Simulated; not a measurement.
Here is a job for the program: trichlorogermane (GeHCl3) with one Ge–Cl bond stretched to 1.25 times its length, run as a triplet. The molecule's ground state is a closed-shell singlet, so this is an excited state, and no lower triplet solution was searched for.
Input:
```yaml
crystal:
  periodic: [false, false, false]
  atoms:
    - {symbol: Ge, position_ang: [-0.00800000, -0.00280000, 0.12450000]}
    - {symbol: Cl, position_ang: [-0.16690000, 1.98490000, -0.56600000]}
    - {symbol: Cl, position_ang: [2.31562500, -0.99742500, -0.62850000]}
    - {symbol: Cl, position_ang: [-1.55990000, -1.15360000, -0.72390000]}
    - {symbol: H, position_ang: [-0.11600000, -0.03000000, 1.64330000]}
basis:
  gaussian:
    orbitals: STO-3G
hamiltonian:
  xc: hf
magnetization: {spin_polarized: true, initial_magnetization: 2}
scf: {lower_state_search: off}
```

Problem. What is the computed <S^2> (HF/STO-3G run with an electronic-structure code)?

Solution. 2.002

Problem. What total energy does HF/STO-3G give for this triplet?

Solution. -3416.0770 Eh

Problem. Estimate the number of basis functions (with spherical d functions) that HF/STO-3G returns for this input.

Solution. 46
